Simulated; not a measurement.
Values are calculated unless marked as measured or tabulated.
Removal energies from the astatine ion At3+, [Hg] 6p(1/2: 2, 3/2: 0), by Delta-SCF beside the eigenvalue of the level emptied. Level of theory: Dirac Kohn-Sham, BLYP, spin-unpolarised, spherical densities, finite nucleus; Fermi nuclear charge, rms radius of each element as measured or else 0.836 A^(1/3) + 0.57 fm (a radial shooting solver on a logarithmic mesh with Libxc functionals). Sub-shells are occupied by j as written (lower j first in brackets).

removed from,final configuration,Delta-SCF (eV),-eigenvalue (eV)
6p1/2,"[Hg] 6p(1/2: 1, 3/2: 0)",39.889,34.691
6s1/2,"[Xe] 4f14 5d10 6s1 6p(1/2: 2, 3/2: 0)",52.120,46.317
5d5/2,"[Xe] 4f14 5d(3/2: 4, 5/2: 5) 6s2 6p(1/2: 2, 3/2: 0)",74.912,66.521
5d3/2,"[Xe] 4f14 5d(3/2: 3, 5/2: 6) 6s2 6p(1/2: 2, 3/2: 0)",79.046,70.477

Time and hardware: 5 timed runs behind this took 0.2 to 0.21 s of wall time each (median 0.2 s), on one thread (processor not recorded).
